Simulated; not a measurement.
The numbers below are computed, except where a source is named.
Th, configuration [Rn] 6d2 7s2.

Code: a radial shooting solver on a logarithmic mesh with Libxc functionals. Model: non-relativistic Kohn-Sham, XLYP, spin-polarised, spherical densities, point nucleus; open shells are filled with parallel spins first (spin-orbit coupling, left out, can overturn this in heavy ions); relativity is left out, which matters for an element this heavy.

Energy parts (hartree):
| part | energy |
|---|---|
| total | -24365.5639 |
| kinetic | 24361.3552 |
| electron-nucleus | -57789.4579 |
| Hartree | 9484.1151 |
| exchange-correlation | -421.5764 |

Orbitals (lengths in bohr, moments of r in powers of bohr; r(max) is where P^2 peaks):
\begin{tabular}{lrrrr}
orbital & occ. & eigenvalue (hartree) & r(max) & <r^4> \\ \hline
1s down & 1 & -3527.026 & 0.01116 & 3.582e-07 \\
1s up & 1 & -3527.026 & 0.01116 & 3.582e-07 \\
2s up & 1 & -608.7004 & 0.06041 & 0.00005629 \\
2s down & 1 & -608.6990 & 0.06041 & 0.00005629 \\
2p up & 3 & -588.4233 & 0.04676 & 0.00003493 \\
2p down & 3 & -588.4222 & 0.04676 & 0.00003493 \\
3s up & 1 & -152.1435 & 0.1635 & 0.001825 \\
3s down & 1 & -152.1429 & 0.1635 & 0.001825 \\
3p up & 3 & -142.2797 & 0.1533 & 0.001588 \\
3p down & 3 & -142.2791 & 0.1533 & 0.001588 \\
3d up & 5 & -123.8497 & 0.1196 & 0.001020 \\
3d down & 5 & -123.8488 & 0.1196 & 0.001020 \\
4s up & 1 & -37.84436 & 0.3579 & 0.03611 \\
4s down & 1 & -37.84344 & 0.3579 & 0.03610 \\
4p up & 3 & -33.33688 & 0.3548 & 0.03739 \\
4p down & 3 & -33.33587 & 0.3548 & 0.03739 \\
4d up & 5 & -24.94725 & 0.3428 & 0.03960 \\
4d down & 5 & -24.94600 & 0.3428 & 0.03960 \\
4f up & 7 & -13.37137 & 0.2928 & 0.04281 \\
4f down & 7 & -13.37005 & 0.2928 & 0.04280 \\
5s up & 1 & -8.28188 & 0.7431 & 0.6613 \\
5s down & 1 & -8.27843 & 0.7432 & 0.6614 \\
5p up & 3 & -6.57312 & 0.7681 & 0.8127 \\
5p down & 3 & -6.56990 & 0.7682 & 0.8125 \\
5d up & 5 & -3.61125 & 0.8323 & 1.390 \\
5d down & 5 & -3.60815 & 0.8324 & 1.385 \\
6s up & 1 & -1.32742 & 1.592 & 15.98 \\
6s down & 1 & -1.30588 & 1.585 & 15.71 \\
6p up & 3 & -0.84443 & 1.743 & 26.41 \\
6p down & 3 & -0.81793 & 1.734 & 26.13 \\
6d up & 2 & -0.17380 & 2.297 & 157.9 \\
6d down & 0 & -0.14528 & 2.299 & 187.4 \\
7s up & 1 & -0.13012 & 3.950 & 874.1 \\
7s down & 1 & -0.11827 & 4.053 & 1006 \\
7p up & 0 & -0.05166 & 5.006 & 2989 \\
7p down & 0 & -0.04614 & 5.188 & 3533 \\
\end{tabular}

The highest occupied level is 7s down at -3.218 eV. The configuration is held as typed, so some empty levels lie below it. Summed over all electrons, <r^2> = 121.2 bohr^2, which gives a Langevin (diamagnetic) susceptibility term of -96 x 10^-6 cm^3/mol.

The calculation behind this needed 0.27 s on one thread (processor not recorded).
